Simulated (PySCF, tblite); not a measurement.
Isomers of C7H12N (doublet state), one GFN2-xTB conformer each. Single-point energies are computed at B3LYP/pcH-1 (PySCF, gas phase, no added dispersion term), electronic only. GFN2-xTB treats the open shell by occupation alone, and not every SCF solution was tested for stability.

| SMILES | GFN2-xTB relative energy (kcal/mol) |
| --- | --- |
| [CH2]/C=C/N1CCCC1 | 8.8 |
| C=C1CCCC[C@H]1[NH] | 35.3 |
| [CH2][C@@H](C=C)C(=C)CN | 75.2 |
| CCC1=CCN[CH]C1 | 24.5 |
| C[C](C)C1=NCCC1 | 0.0 |

Conformers: `[CH2:1]/[CH:2]=[CH:3]/[N:4]1[CH2:5][CH2:6][CH2:7][CH2:8]1` (doublet state) with H–C1–C2–C3 0° and 180°, C2–C3–N4–C5 -3°, C3–N4–C5–C6 -169°, N4–C5–C6–C7 -30°, C5–C6–C7–C8 38°, C6–C7–C8–N4 -32°; `[CH2:1]=[C:2]1[CH2:3][CH2:4][CH2:5][CH2:6][C@H:7]1[NH:8]` (doublet state) with C6–C7–N8–H 29°, C1–C2–C3–C4 -127°, C2–C3–C4–C5 -57°, C3–C4–C5–C6 59°, C4–C5–C6–C7 -58°; `[CH2:1][C@@H:2]([CH:3]=[CH2:4])[C:5](=[CH2:6])[CH2:7][NH2:8]` (doublet state) with H–C1–C2–C3 144° and -50°, C1–C2–C3–C4 -18°, C1–C2–C5–C6 -84°, C2–C5–C7–N8 -53°, C5–C7–N8–H 178° and -63°; `[CH3:1][CH2:2][C:3]1=[CH:4][CH2:5][NH:6][CH:7][CH2:8]1` (doublet state) with C1–C2–C3–C4 -107°, C3–C4–C5–N6 -16°, C4–C5–N6–C7 38°, C5–N6–C7–C8 -45°, N6–C7–C8–C3 27°; `[CH3:1][C:2]([CH3:3])[C:4]1=[N:5][CH2:6][CH2:7][CH2:8]1` (doublet state) with C1–C2–C4–N5 -1°, C4–N5–C6–C7 -8°, N5–C6–C7–C8 13°, C6–C7–C8–C4 -12°, C2–C4–C8–C7 -173°.

Task: What does B3LYP/pcH-1 give for the same structures?

Result: 
```tsv
SMILES	B3LYP/pcH-1 E (Eh)	B3LYP/pcH-1 (kcal/mol)	GFN2-xTB (kcal/mol)	point group
C[C](C)C1=NCCC1	-328.70664	0.0	0.0	C1
[CH2]/C=C/N1CCCC1	-328.69030	10.3	8.8	C1
CCC1=CCN[CH]C1	-328.67947	17.1	24.5	C1
C=C1CCCC[C@H]1[NH]	-328.66631	25.3	35.3	C1
[CH2][C@@H](C=C)C(=C)CN	-328.63246	46.6	75.2	C1
```

Both levels put the same isomer lowest; measured from each level's own lowest isomer, the values differ by up to 28.6 kcal/mol ([CH2][C@@H](C=C)C(=C)CN: 75.2 against 46.6). As drawn, the highest has an N–H bond, which the lowest lacks.

Task: What happens when harmonic zero-point energies from GFN2-xTB frequencies are added?

Result: 
```tsv
SMILES	ZPE (kcal/mol)	electronic (kcal/mol)	with ZPE (kcal/mol)
C[C](C)C1=NCCC1	108.3	0.0	0.0
[CH2]/C=C/N1CCCC1	108.5	10.3	10.4
CCC1=CCN[CH]C1	108.5	17.1	17.2
C=C1CCCC[C@H]1[NH]	109.0	25.3	26.0
[CH2][C@@H](C=C)C(=C)CN	105.5	46.6	43.7
```

The zero-point energies span 3.5 kcal/mol. The order is unchanged.

Wall time of the runs with 20 atoms in the input: PySCF (5 runs), 49 s to 2.3 min each. They ran on one thread of various AMD EPYC, Arm Neoverse and Intel Xeon processors. The times give a sense of scale. The hosts were shared, so the times are rough.
